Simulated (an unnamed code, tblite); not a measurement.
Cost and result up the ladder for [FeCp(C6H5CCH)]+ (C13H11Fe⁺) (25 atoms). Total charge 1; singlet. Geometry: r2SCAN-D4/def2-SVP.

```csv
atom,x (Å),y (Å),z (Å)
Fe1,-0.3021,0.0696,-0.2916
C2,-2.2975,0.3205,-0.7119
C3,-1.8866,1.2232,0.3178
C4,-1.3805,0.4492,1.4085
C5,-1.4793,-0.9317,1.0534
C6,-2.0462,-1.0116,-0.2573
H7,-2.7074,0.5998,-1.6835
H8,-1.9261,2.3124,0.2686
H9,-0.9565,0.8419,2.3342
H10,-1.1470,-1.7736,1.6629
H11,-2.2299,-1.9268,-0.8218
C12,1.6528,-0.1538,0.4234
C13,2.1157,-0.4271,1.7410
C14,2.5355,-0.6583,2.8585
C15,1.3150,-1.2229,-0.4671
C16,0.7778,-0.9487,-1.7471
C17,0.5560,0.3901,-2.1586
C18,0.8851,1.4577,-1.2856
C19,1.4228,1.1930,-0.0041
H20,2.9190,-0.8642,3.8440
H21,1.4098,-2.2534,-0.1170
H22,0.4575,-1.7760,-2.3854
H23,0.0677,0.5951,-3.1143
H24,0.6460,2.4863,-1.5674
H25,1.5983,2.0093,0.7006
```

The unnamed code on 2 threads of AMD EPYC 7R13 on a shared host and a share (18 GiB) of an NVIDIA H100 80GB HBM3; xTB runs through tblite. Times are rough, summed over both states, and most runs start from the orbitals of an earlier one. No level here is sound enough to serve as a yardstick. The other state is a doublet.

The xTB rows come from tblite. Single mean-field runs in def2-TZVP are fitted with def2-universal-jkfit. HOMO above LUMO, or a gap near zero within one spin, warns that the state may not be the lowest or that an electron is smeared out.

Run but left out: B2PLYP/def2-TZVP, PBE-QIDH/def2-TZVP (singlet: restricted singlet, unstable in another Hartree–Fock run and untested here).

Raw xTB energies of ions are shifted by several eV.

```tsv
level	functions	wall time	vertical IE (eV)	remarks
GFN2-xTB	72	–	16.72	–
GFN1-xTB	83	–	17.93	–
PBE0-D4/def2-TZVP (with forces)	514	28 s	11.93	restricted SCF unstable in HF (+1 singlet)
PBE-D4/def2-TZVP	514	31 s	12.18	gap within one spin near zero (+2 doublet)
r2SCAN-D4/def2-TZVP (with forces)	514	34 s	12.02	restricted SCF unstable in HF (+1 singlet)
B97M-V/def2-TZVP	514	36 s	11.95	restricted SCF unstable in HF (+1 singlet)
```
